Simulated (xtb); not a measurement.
HO₂, charge -1, singlet, geometry from GFN2-xTB (a state made from the parent by changing its charge); GFN2-xTB with ALPB(water) in xtb.

Starting point, a job that works:

xtb was given this input:
```
$ xtb mol.xyz --gfn 2 --chrg -1 --uhf 0 --alpb water --json

# file mol.xyz
3

O      0.69941865    -0.35285691     0.01569218
O     -0.55108711     0.39386625    -0.01870648
H     -1.18665229    -0.32807469     0.02411448
```

It converges to -8.84963 Eh.

Edit:
```diff
-$ xtb mol.xyz --gfn 2 --chrg -1 --uhf 0 --alpb water --json
+$ xtb mol.xyz --gfn 2 --chrg -1 --uhf 0 --alpb water --gnf2 --json
```

**Question.** What does the program do after this edit?

**Answer.** An option is misspelt. The program ignores the option; the run is otherwise unchanged.

Edit:
```diff
 3
-
```

**Question.** Predict the outcome of the edited job.

**Answer.** The XYZ file lacks its comment line. The program stops before any SCF cycle: `-1- Error: Atom number missmatch in xyz file`.

Edit:
```diff
-$ xtb mol.xyz --gfn 2 --chrg -1 --uhf 0 --alpb water --json
+$ xtb mol.xyz --gfn 2 --chrg -1 --uhf 0 --json
 # file mol.xyz
-3
+2
```

**Question.** What happens when this is run?

**Answer.** The first line of the XYZ file counts one atom too few, so the H is dropped and O₂⁻ is computed; with `--alpb water` gone too, it is computed in the gas phase. The run ends without an error, but with the wrong result: -8.15772 Eh against -8.84963 Eh for the correct input (434.2 kcal/mol, from both the missing atom and the missing solvent; the solvation term of the correct run is -0.147 Eh). Signs: gap 7.00 eV in place of 6.62 eV; gradient norm 0.116 Eh/bohr in place of 0.016 Eh/bohr.

Edit:
```diff
-$ xtb mol.xyz --gfn 2 --chrg -1 --uhf 0 --alpb water --json
+$ xtb mol.xyz --gfn 2 --chrg -1 --uhf 0 --alpb water --iterations 3 --json
```

**Question.** Predict the outcome of the edited job.

**Answer.** --iterations 3 is too few SCF cycles. The run doesn't converge: `-1- scf: Self consistent charge iterator did not converge`.
